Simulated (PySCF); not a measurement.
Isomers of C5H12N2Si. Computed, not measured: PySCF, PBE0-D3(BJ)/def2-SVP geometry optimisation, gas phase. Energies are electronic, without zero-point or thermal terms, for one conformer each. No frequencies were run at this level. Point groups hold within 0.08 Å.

Task: Rank from lowest to highest electronic energy at this level (kcal/mol).
A. `[CH3:1]/[N:2]=[CH:3]/[C@@H:4]1[CH2:5][NH:6][SiH2:7][CH2:8]1` with N2–C3–C4–C5 -123°, C3–C4–C5–N6 -80°, C4–C5–N6–Si7 -28°, C5–N6–Si7–C8 6°, N6–Si7–C8–C4 17°
B. `[H]/[N:1]=[CH:2]\[C@@H:3]1[CH2:4][CH2:5][N:6]([SiH3:7])[CH2:8]1` with N1–C2–C3–C4 -125°, C2–C3–C4–C5 -103°, C3–C4–C5–N6 -35°, C4–C5–N6–Si7 -157°, C5–N6–C8–C3 -29°
C. `[CH2:1]=[CH:2][CH2:3][C@H:4]1[CH2:5][NH:6][SiH2:7][NH:8]1` with C1–C2–C3–C4 -121°, C2–C3–C4–C5 62°, C3–C4–C5–N6 160°, C4–C5–N6–Si7 -31°, C5–N6–Si7–N8 12°, N6–Si7–N8–C4 12°

Result: C (0.0), A (7.3), B (16.6).

As drawn, the lowest has a C=C bond outside aromatic rings, which the highest lacks; the highest has a C=N bond, which the lowest lacks.

```json
{"SMILES": "C=CC[C@H]1CN[SiH2]N1", "E (Eh)": "-595.97589", "E rel (kcal/mol)": "0.0", "dipole (D)": "0.52", "point group": "C1", "A, B, C (MHz)": "4544, 895.5, 793.8"}
{"SMILES": "C/N=C/[C@@H]1CN[SiH2]C1", "E (Eh)": "-595.96418", "E rel (kcal/mol)": "7.3", "dipole (D)": "1.20", "point group": "C1", "A, B, C (MHz)": "3439, 933.5, 888.1"}
{"SMILES": "[H]/N=C\\[C@@H]1CCN([SiH3])C1", "E (Eh)": "-595.94940", "E rel (kcal/mol)": "16.6", "dipole (D)": "1.91", "point group": "C1", "A, B, C (MHz)": "4366, 865.0, 775.3"}
```

Timing: 3 timed runs behind this (PBE0-D3(BJ)/def2-SVP geometry optimisation; inputs of 20 atoms) took 2 to 3.3 min of wall time each, on one thread of various AMD EPYC and Arm Neoverse processors. The hosts were shared with other jobs, which can slow a run.
